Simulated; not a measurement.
Hs7+, 101 electrons, occupied as [Rn] 5f14 6d1 (the NIST ground configuration). Method: scalar-relativistic Kohn-Sham, PBE, spin-polarised, spherical densities, finite nucleus; open shells are filled with parallel spins first (spin-orbit coupling, left out, can overturn this in heavy ions); Fermi nuclear charge, rms radius 5.97 fm (estimated from 0.836 A^(1/3) + 0.57 fm); computed with a radial shooting solver on a logarithmic mesh with Libxc functionals.

Unscreened Slater integrals over Kohn-Sham orbitals (hartree). They are taken over the spin-up orbitals.

| integral | value |
|---|---|
| F0(6d,6d) | 0.56322 |
| F2(6d,6d) | 0.31016 |
| F4(6d,6d) | 0.21249 |
| F0(6d,5f) | 0.68420 |
| F2(6d,5f) | 0.22695 |
| F4(6d,5f) | 0.11850 |
| G1(6d,5f) | 0.086058 |
| G3(6d,5f) | 0.077078 |
| G5(6d,5f) | 0.062159 |
| F0(6d,6p) | 0.62424 |
| F2(6d,6p) | 0.32206 |
| G1(6d,6p) | 0.36807 |
| G3(6d,6p) | 0.23532 |
| F0(6d,6s) | 0.65745 |
| G2(6d,6s) | 0.18489 |
| F0(5f,5f) | 1.1406 |
| F2(5f,5f) | 0.58023 |
| F4(5f,5f) | 0.38564 |
| F6(5f,5f) | 0.28600 |
| F0(5f,6p) | 0.83989 |
| F2(5f,6p) | 0.34975 |
| G2(5f,6p) | 0.17975 |
| G4(5f,6p) | 0.14183 |
| F0(5f,6s) | 0.97311 |
| G3(5f,6s) | 0.26782 |
| F0(6p,6p) | 0.72436 |
| F2(6p,6p) | 0.40063 |
| F0(6p,6s) | 0.78832 |
| G1(6p,6s) | 0.47500 |
| F0(6s,6s) | 0.88511 |

Derived for the open shells (J is the average intra-shell exchange parameter used in DFT+U). 6d: Racah B = F2/49 - 5 F4/441 = 0.003921 hartree, C = 35 F4/441 = 0.01686 hartree, C/B = 4.30, F4/F2 = 0.685, J = (F2 + F4)/14 = 0.03733 hartree.

Time and hardware: the calculation behind this took 0.46 s (wall time) on one thread (processor not recorded).
